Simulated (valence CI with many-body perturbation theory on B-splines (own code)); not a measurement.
# Energy levels of Rn LXXIII

Method: configuration interaction combined with many-body perturbation theory (CI+MBPT): four valence electrons over a frozen Dirac-Fock core [Ne], a basis of 11 s, 11 p, 9 d, 7 f, 5 g, 2 h, 1 i functions for each j, with the one-electron correlation potential Σ1, the two-electron term Σ2, the three-electron term Σ3, Breit, model QED; selected CI, second order for the rest (own B-spline code, finite nucleus).

The last digits are not significant, and no measured levels were compared; by estimate large intervals hold to a few tenths of a per cent, small ones and those within an open d or f shell to about a per cent.

Levels 46 to 73 of 73, with energies above the lowest level, (3s^2 3p1/2^2) J=0. "Leading %" is the weight of the configuration and term that name the level; weights of strongly mixed levels are sums over their largest components and can fall short. In the jj column 3d3/2^4 stands for four electrons in 3d with j = 3/2. Lifetimes count E1, E2, E3, M1 and M2 decay at the calculated energies, and are blank where another channel may lead or the interval is too uncertain; long ones can be off by a factor of two.

| No. | Configuration | Term | J | E (eV) | Leading % | Lifetime | Second component | Leading jj |
| --- | --- | --- | --- | --- | --- | --- | --- | --- |
| 46 | 3s2 3d2 | 3F | 2 | 2076.0 | 44 | 38.9 fs | 16 % 3s2 3d2 1D | 3s^2 3d3/2^2 (62 %) |
| 47 | 3s 3p2 3d | 5D | 4 | 2087.2 | 46 | 25.1 ps | 35 % 3s 3p2 3d 5F | 3s 3p1/2 3p3/2 3d5/2 (99 %) |
| 48 | 3s2 3d2 | 3P | 0 | 2106.6 | 44 | 35.2 fs | 26 % 3s 3p2 3d 3P | 3s^2 3d3/2^2 (68 %) |
| 49 | 3s 3p2 3d | 3P | 2 | 2112.7 | 34 | 647 fs | 16 % 3s 3p2 3d 5D | 3s 3p1/2 3p3/2 3d5/2 (97 %) |
| 50 | 3s 3p2 3d | 3G | 5 | 2115.0 | 62 | 31.0 ps | 38 % 3s 3p2 3d 5F | 3s 3p1/2 3p3/2 3d5/2 (100 %) |
| 51 | 3s 3p2 3d | 3F | 3 | 2123.8 | 40 | 1.05 ps | 29 % 3s 3p2 3d 5P | 3s 3p1/2 3p3/2 3d5/2 (98 %) |
| 52 | 3s 3p2 3d | 3D | 3 | 2136.8 | 62 | 632 fs | 11 % 3s 3p2 3d 5D | 3s 3p1/2 3p3/2 3d5/2 (97 %) |
| 53 | 3s 3p2 3d | 3P | 1 | 2138.4 | 35 | 962 fs | 28 % 3s 3p2 3d 3D | 3s 3p1/2 3p3/2 3d5/2 (97 %) |
| 54 | 3s 3p2 3d | 3F | 4 | 2141.5 | 42 | 1.06 ps | 33 % 3s 3p2 3d 1G | 3s 3p1/2 3p3/2 3d5/2 (95 %) |
| 55 | 3s 3p2 3d | 1D | 2 | 2145.9 | 34 | 372 fs | 14 % 3s 3p2 3d 3P | 3s 3p1/2 3p3/2 3d5/2 (94 %) |
| 56 | 3s 3p2 3d | 3D | 3 | 2154.5 | 35 | 153 fs | 21 % 3s 3p2 3d 3F | 3s 3p1/2 3p3/2 3d5/2 (89 %) |
| 57 | 3s 3p2 3d | 3F | 4 | 2158.0 | 48 | 241 fs | 27 % 3s 3p2 3d 3G | 3s 3p1/2 3p3/2 3d5/2 (88 %) |
| 58 | 3s 3p2 3d | 3D | 1 | 2161.0 | 36 | 355 fs | 22 % 3s 3p2 3d 1P | 3s 3p1/2 3p3/2 3d5/2 (90 %) |
| 59 | 3s 3p2 3d | 3S | 1 | 2175.9 | 26 | 453 fs | 26 % 3s 3p2 3d 3P | 3s 3p1/2 3p3/2 3d5/2 (91 %) |
| 60 | 3s 3p2 3d | 1F | 3 | 2177.1 | 36 | 158 fs | 30 % 3s 3p2 3d 3F | 3s 3p1/2 3p3/2 3d5/2 (84 %) |
| 61 | 3s 3p2 3d | 3D | 2 | 2177.4 | 17 | 316 fs | 15 % 3s 3p2 3d 1D | 3s 3p1/2 3p3/2 3d5/2 (78 %) |
| 62 | 3s 3p2 3d | 3P | 0 | 2179.1 | 50 | 378 fs | 41 % 3s 3p2 3d 1S | 3s 3p1/2 3p3/2 3d5/2 (91 %) |
| 63 | 3s 3p 3d2 | 5G° | 2 | 2187.0 | 17 | 1.37 ps | 13 % 3p3 3d 3D° | 3p1/2^2 3p3/2 3d3/2 (54 %) |
| 64 | 3s 3p2 3d | 3D | 2 | 2188.6 | 33 | 92.7 fs | 27 % 3s 3p2 3d 3P | 3s 3p1/2 3p3/2 3d5/2 (97 %) |
| 65 | 3p3 3d | 3P° | 0 | 2205.1 | 50 | 522 fs | 18 % 3p3 3d 5D° | 3p1/2^2 3p3/2 3d3/2 (78 %) |
| 66 | 3p3 3d | 3F° | 3 | 2212.1 | 20 | 359 fs | 17 % 3p3 3d 3G° | 3p1/2^2 3p3/2 3d3/2 (73 %) |
| 67 | 3p3 3d | 3D° | 1 | 2213.2 | 32 | 301 fs | 24 % 3p3 3d 3P° | 3p1/2^2 3p3/2 3d3/2 (88 %) |
| 68 | 3s 3p 3d2 | 5G° | 2 | 2214.5 | 38 | 249 fs | 20 % 3s 3p 3d2 3F° | 3s 3p1/2 3d3/2^2 (66 %) |
| 69 | 3s2 3d2 | 3F | 3 | 2224.6 | 72 | 65.1 fs | 9 % 3s 3p2 3d 3F | 3s^2 3d3/2 3d5/2 (72 %) |
| 70 | 3s 3p 3d2 | 5G° | 3 | 2233.3 | 19 | 158 fs | 13 % 3s 3p 3d2 3G° | 3s 3p1/2 3d3/2^2 (74 %) |
| 71 | 3s2 3d2 | 1G | 4 | 2236.1 | 63 | 82.0 fs | 22 % 3s2 3d2 3F | 3s^2 3d3/2 3d5/2 (85 %) |
| 72 | 3s2 3d2 | 3P | 2 | 2237.0 | 38 | 63.2 fs | 20 % 3s2 3d2 1D | 3s^2 3d3/2 3d5/2 (76 %) |
| 73 | 3s2 3d2 | 3P | 1 | 2242.4 | 80 | 65.6 fs | 7 % 3s 3p2 3d 3P | 3s^2 3d3/2 3d5/2 (80 %) |

Run time: the run behind this took 3.4 min of wall time on one thread of Arm Neoverse V1. The host was shared, so the time is rough.
